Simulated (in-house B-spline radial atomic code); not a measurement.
Orbital energies and mean radii along the 105-electron series, configuration [Rn] 5f14 6d5. The effective charge is n√(-2ε), a non-relativistic measure. Computed with an all-electron radial atomic-structure program (B-spline basis): non-relativistic Hartree-Fock, average of the configuration, point nuclei.

For ions that NIST doesn't list, the configuration is carried over from the isoelectronic series.

This level leaves out relativity, spin-orbit splitting included, which matters for heavy ions.

```
  ion    Z  energy of 6d (Eh)  mean radius of 6d (bohr)  energy of 5d (Eh)  mean radius of 5d (bohr)  energy of 6p (Eh)  mean radius of 6p (bohr)  energy of 5f (Eh)  mean radius of 5f (bohr)  effective charge of 6d
 Mt4+  109            -1.9905                    1.6627            -11.512                   0.63121            -3.5163                    1.3413            -4.6523                   0.73505                  11.971
 Ds5+  110            -2.5688                      1.57            -12.641                   0.61962             -4.193                    1.2966            -5.5876                   0.71355                    13.6
 Rg6+  111            -3.1886                    1.4921            -13.828                   0.60842            -4.9105                    1.2553            -6.5806                   0.69356                  15.152
 Cn7+  112            -3.8476                    1.4251             -15.07                   0.59759            -5.6664                    1.2171            -7.6286                   0.67492                  16.644
 Fl9+  114            -5.2774                    1.3141             -17.71                     0.577            -7.2878                    1.1486            -9.8815                   0.64109                  19.493
Mc10+  115             -6.046                    1.2671            -19.105                   0.56721            -8.1513                    1.1178            -11.084                   0.62566                  20.864
Lv11+  116            -6.8493                    1.2244             -20.55                   0.55773            -9.0488                    1.0889            -12.335                   0.61109                  22.207
Ts12+  117            -7.6866                    1.1854            -22.042                   0.54856            -9.9798                    1.0618            -13.634                    0.5973                  23.525
Og13+  118            -8.5573                    1.1495            -23.581                   0.53968            -10.944                    1.0362            -14.981                   0.58423                  24.822
```

(1) How does the screening of 6d change?

Answers

(1) Z less the effective charge goes from 97.03 at Z = 109 to 93.18 at Z = 118.

Timing: 9 timed runs behind this took 0.1 to 0.17 s of wall time each (median 0.13 s), on one thread (processor not recorded).
